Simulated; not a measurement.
Input file for `C[NH][AlH][SiH3]`:

```yaml
crystal:
  periodic: [false, false, false]
  atoms:
    - {symbol: C, position_ang: [-0.858076, 1.710159, -0.093839]}
    - {symbol: N, position_ang: [-0.965601, 0.663037, 0.898691]}
    - {symbol: Al, position_ang: [-0.161134, -0.911599, 0.971766]}
    - {symbol: Si, position_ang: [1.394527, -1.531674, -0.819766]}
    - {symbol: H, position_ang: [-1.818562, 1.925231, -0.576794]}
    - {symbol: H, position_ang: [-0.482031, 2.648373, 0.330893]}
    - {symbol: H, position_ang: [-0.161358, 1.408268, -0.879340]}
    - {symbol: H, position_ang: [-1.605249, 0.913999, 1.639233]}
    - {symbol: H, position_ang: [-0.517100, -1.822857, 2.221986]}
    - {symbol: H, position_ang: [1.530777, -0.481626, -1.870297]}
    - {symbol: H, position_ang: [0.958805, -2.783156, -1.505844]}
    - {symbol: H, position_ang: [2.762001, -1.793356, -0.282688]}
basis:
  gaussian: {orbitals: def2-SVP}
correlation: {method: ccsd_t}
```

```sh
$ dft run in.yaml --threads 4 --pin off --events-out ev --progress --plain --max-ram 10444MiB
```

The program prints (abridged):

```
Functional definition: HF
1029 factors; integrals over basis functions are off by at most 1.2e-3 eV
mean field evaluation 1: about -17074.8794 eV, gradient 3.2e1 eV
mean field evaluation 2: about -17074.8843 eV, gradient 3.2e1 eV
mean field evaluation 4: about -17077.8214 eV, gradient 3.5e0 eV
mean field evaluation 8: about -17077.8727 eV, gradient 1.3e-4 eV
mean field -17077.87272446 eV, -627.6002468259 hartree, gradient 2.4e-6 eV, S^2 0.000000; 0 other end points of the search recorded, 0 dependent functions left out
12 core orbitals not correlated: weight in the atoms' cores, before any rotation towards them, 1.000 or more for the frozen orbitals, at most 0.000 for the correlated occupied ones
reference -17077.87272446 eV, -627.6002468259 hartree; 12, 12 occupied and 80, 80 virtual orbitals, 1029 factors
second order -13.16252107 eV of doubles, -0.00000000 eV of singles
cycle   1  -14.27772990 eV  change    -1.1e0 eV  update   9.6e-2
cycle   2  -14.76047280 eV  change   -4.8e-1 eV  update   3.1e-2
cycle   3  -14.85183090 eV  change   -9.1e-2 eV  update   1.7e-2
cycle   4  -14.84665729 eV  change    5.2e-3 eV  update   6.1e-3
cycle   5  -14.84577098 eV  change    8.9e-4 eV  update   2.8e-3
cycle   6  -14.84549103 eV  change    2.8e-4 eV  update   9.5e-4
cycle   7  -14.84528542 eV  change    2.1e-4 eV  update   3.2e-4
cycle   8  -14.84535790 eV  change   -7.2e-5 eV  update   1.0e-4
cycle   9  -14.84538447 eV  change   -2.7e-5 eV  update   2.7e-5
perturbative correction -0.39905009 eV, -0.0146648203 hartree
Total energy: -17093.11715902 eV, -628.1604694630 hartree
```

It took 2.6 s on 4 threads of an Intel Xeon Platinum 8375C on a shared host, with 0.45 GiB of host memory at the peak.

Correlation energy per correlated electron: -0.635 eV. T1 diagnostic: 0.0146.
